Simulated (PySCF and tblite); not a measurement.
The numbers below are computed, except where a source is named.
C5H4O2, numbered as in [O:1]=[CH:2][c:3]1[cH:4][cH:5][cH:6][o:7]1.

Level: B3LYP-D3(BJ)/def2-TZVP (IEF-PCM, chloroform)//GFN2-xTB, thermal terms from GFN2-xTB, symmetry numbers and mirror pairs counted. Conformers within 3 kcal/mol (GFN2-xTB free energy) were kept, 10 at most. Codes: tblite and PySCF.

Rotational constants are equilibrium values for the commonest isotopes; dipoles come from the energy level named and are polarised by its solvent model.

Torsions listed: O1–C2–C3–O7.

```csv
conformer,shape,symmetry
1,0°,Cs
2,180°,Cs
```

Q: Give the rotational constants and dipole components.

A: 
```
conformer  A (MHz)  B (MHz)  C (MHz)  abs μa (D)  abs μb (D)  abs μc (D)      κ  Ic−Ia−Ib (u Å²)
        1     8270     2101     1676        4.91        2.31        0.00  -0.87              0.0
        2     8283     2061     1651        4.68        0.53        0.00  -0.88              0.0
```

Q: Which type of transition is strongest for conformer 1?

A: a-type, since that component is clearly the largest; the top is near-prolate.

The calculation behind this (11 atoms in its input) took 67 s (wall time) on one thread of Arm Neoverse V1. The host was shared with other jobs.
